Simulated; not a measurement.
Results of a calculation; reference values are marked as such.
The promethium ion Pm4+, configuration [Xe] 4f2 6s1 (not the ground configuration). Code: a radial shooting solver on a logarithmic mesh with Libxc functionals. Model: non-relativistic Kohn-Sham, r2SCAN, spin-polarised, spherical densities, point nucleus; open shells are filled with parallel spins first (spin-orbit coupling, left out, can overturn this in heavy ions); meta-GGA in the generalised Kohn-Sham scheme; relativity is left out, which matters for an element this heavy.

Unscreened Slater integrals over Kohn-Sham orbitals (hartree). They are taken over the spin-up orbitals. Empty in this configuration: 5d.

integral,value
"F0(6s,6s)",0.29949
"F0(6s,4f)",0.38835
"G3(6s,4f)",0.016387
"F0(6s,5p)",0.36142
"G1(6s,5p)",0.031057
"F0(6s,5s)",0.36588
"G0(6s,5s)",0.020374
"F0(6s,5d)",0.34707
"G2(6s,5d)",0.066414
"F0(4f,4f)",1.1484
"F2(4f,4f)",0.56261
"F4(4f,4f)",0.35655
"F6(4f,4f)",0.25756
"F0(4f,5p)",0.71270
"F2(4f,5p)",0.24296
"G2(4f,5p)",0.10630
"G4(4f,5p)",0.087356
"F0(4f,5s)",0.76053
"G3(4f,5s)",0.11619
"F0(4f,5d)",0.59489
"F2(4f,5d)",0.16689
"F4(4f,5d)",0.083656
"G1(4f,5d)",0.065211
"G3(4f,5d)",0.059454
"G5(4f,5d)",0.047182
"F0(5p,5p)",0.59046
"F2(5p,5p)",0.32155
"F0(5p,5s)",0.61375
"G1(5p,5s)",0.42490
"F0(5p,5d)",0.52094
"F2(5p,5d)",0.26898
"G1(5p,5d)",0.32908
"G3(5p,5d)",0.20639
"F0(5s,5s)",0.64087
"F0(5s,5d)",0.53552
"G2(5s,5d)",0.23775
"F0(5d,5d)",0.47363
"F2(5d,5d)",0.25214
"F4(5d,5d)",0.17011

Derived for the open shells (J is the average intra-shell exchange parameter used in DFT+U). 4f: F4/F2 = 0.634, F6/F2 = 0.458, J = (286 F2 + 195 F4 + 250 F6)/6435 = 0.04582 hartree.

The run behind this took 0.27 s on one thread (processor not recorded).
